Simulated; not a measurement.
Values are calculated unless marked as measured or tabulated.
Q: Species: Th. Configuration: [Rn] 6d2 7s2. Level of theory: scalar-relativistic Kohn-Sham, PBEsol, spin-unpolarised, spherical densities, point nucleus; hard spherical wall at 6 bohr (a radial shooting solver on a logarithmic mesh with Libxc functionals). Some entries of the table are withheld. Estimate them.

| orbital | occ. | eigenvalue (hartree) | <r> (bohr) | <1/r> (bohr^-1) |
|---|---|---|---|---|
| 1s | 2 | -4043.341 | 0.01409 | 118.3 |
| 2s | 2 | (1) | 0.05919 | 27.84 |
| 2p | 6 | -627.1032 | 0.05487 | 23.48 |
| 3s | 2 | -187.8038 | 0.1527 | 10.28 |
| 3p | 6 | -153.5984 | 0.1565 | 9.042 |
| 3d | 10 | -122.9922 | 0.1422 | 8.412 |
| 4s | 2 | -47.12052 | 0.3317 | 4.474 |
| 4p | 6 | -35.94226 | (2) | 3.952 |
| 4d | 10 | -24.37800 | 0.3708 | 3.569 |
| 4f | 14 | -11.99373 | 0.3703 | 3.221 |
| 5s | 2 | -10.29736 | 0.6971 | 1.997 |
| 5p | 6 | -6.88967 | 0.7850 | 1.725 |
| 5d | 10 | -3.22965 | 0.9293 | 1.420 |
| 6s | 2 | -1.58455 | 1.537 | 0.8559 |
| 6p | 6 | -0.75999 | 1.892 | 0.6830 |
| 7s | 2 | -0.05463 | 3.400 | 0.3630 |
| 6d | 2 | -0.02150 | 2.829 | 0.4385 |
| 7p | 0 | 0.15488 | 3.681 | (3) |
| 7d | 0 | 0.53169 | 3.590 | 0.3898 |

A: 
(1) 2s eigenvalue (hartree): -749.6857
(2) 4p <r> (bohr): 0.3566
(3) 7p <1/r> (bohr^-1): 0.3430

The calculation behind this took 0.17 s (wall time) on one thread (processor not recorded).
